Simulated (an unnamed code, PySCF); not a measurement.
C₃H₆FNSi, SMILES F/C=C1/CN[SiH2]1. Atoms are numbered in the order given.

```xyz
12

F     -0.4522     2.5388     0.0000
C      0.5639     1.6626     0.0000
C      0.3590     0.3500     0.0000
C      1.3765    -0.7932     0.0000
N      0.3972    -1.8881     0.0000
Si    -1.0338    -0.9029     0.0000
H      1.5369     2.1709     0.0000
H      2.0327    -0.7821    -0.8955
H      2.0327    -0.7821     0.8955
H      0.6760    -2.8595     0.0000
H     -1.9292    -0.9665     1.2000
H     -1.9292    -0.9665    -1.2000
```
Charge 0, spin multiplicity 1.

Coordinates come from a r2SCAN-D4/def2-SVP optimisation. The structure was generated by enumeration; whether it is a known compound was not checked.

Two levels are set side by side: PBE-D3(BJ)/def2-SVP (unnamed code) and r2SCAN-D4/def2-SVP (unnamed code). Each level has its own optimised geometry; the coordinates shown are those of the second. Frequencies come from the Hessian of PySCF at each geometry. Differences are taken from unrounded values.

```
quantity                            r2SCAN-D4
----------------------------------  ---------
mean bond length (Å)                    1.384
bond F1–C2 (Å)                          1.342
bond C2–C3 (Å)                          1.328
bond C3–C4 (Å)                          1.530
bond C3–Si6 (Å)                         1.873
bond C4–N5 (Å)                          1.469
bond N5–Si6 (Å)                         1.737
bond C2–H7 (Å)                          1.098
bond C4–H8 (Å)                          1.110
bond C4–H9 (Å)                          1.110
bond N5–H10 (Å)                         1.011
bond Si6–H11 (Å)                        1.499
bond Si6–H12 (Å)                        1.499
highest harmonic wavenumber (cm⁻¹)       3674
mean harmonic wavenumber (cm⁻¹)          1247
zero-point energy (kcal/mol)            53.48
```

**Question.** What does PBE-D3(BJ) give, and how far is it from r2SCAN-D4? (The exact figures need the calculation; the answer reports its results.)

**Answer.** 
```csv
quantity,PBE-D3(BJ),PBE-D3(BJ) minus r2SCAN-D4
mean bond length (Å),1.391,0.007
bond F1–C2 (Å),1.348,0.006
bond C2–C3 (Å),1.335,0.007
bond C3–C4 (Å),1.533,0.003
bond C3–Si6 (Å),1.881,0.007
bond C4–N5 (Å),1.471,0.002
bond N5–Si6 (Å),1.749,0.011
bond C2–H7 (Å),1.105,0.008
bond C4–H8 (Å),1.118,0.008
bond C4–H9 (Å),1.118,0.008
bond N5–H10 (Å),1.017,0.007
bond Si6–H11 (Å),1.511,0.012
bond Si6–H12 (Å),1.511,0.012
highest harmonic wavenumber (cm⁻¹),3593,-80
mean harmonic wavenumber (cm⁻¹),1213,-34
zero-point energy (kcal/mol),52.04,-1.44
```
